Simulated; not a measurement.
## From O to Te: the atomisation energy (no zero-point term)

One atom is swapped for its congeners: Al(CH3)2(OH); Al(CH3)2(SeH); Al(CH3)2(TeH). The S member is missing. All are singlets with charge 0.

Shapes, held fixed at every level: PBE0-D4/def2-TZVP. Programs: an electronic-structure code. Values in eV.

```
              level  Al(CH3)2(OH)  Al(CH3)2(SeH)  Al(CH3)2(TeH)
        HF/def2-SVP         31.92          29.95          29.05
   SPW92/def2-TZVPP         47.52          44.05          43.05
BHLYP-D4/def2-TZVPP         41.27          38.53          37.63
 wB97M-V/def2-TZVPP         42.44          39.32          38.35
  B2PLYP/def2-TZVPP         41.94          38.84          37.90
    CCSD/def2-TZVPP         40.94          38.02          37.08
 CCSD(T)/def2-TZVPP         41.43          38.48          37.56
```

At CCSD(T)/def2-TZVPP the atomisation energy falls at every step, from 41.43 to 37.56 eV. Every level shows the same order. For atoms past krypton def2 sets carry core potentials with scalar relativity. Relativity is left out for Se unless named. Correlated rows may include outer-core shells of Se, Te, which these sets cover unevenly. Spin-orbit coupling, which grows down the group, is left out (summed over each molecule's free atoms 0.03, 0.13, 0.28 eV).

Timing: 18 timed runs behind this (inputs of 11 atoms) took 1.2 s to 3.5 min of wall time each (median 6.8 s), on 2 to 4 threads of Arm Neoverse V1 (where recorded). Among them: BHLYP-D4/def2-TZVPP single point (3 runs), 3.6 to 6.5 s each; CCSD(T)/def2-TZVPP single point (3 runs), 3 to 3.5 min each. Each time covers all that its run computed. Some hosts were shared, and the program was a development build.
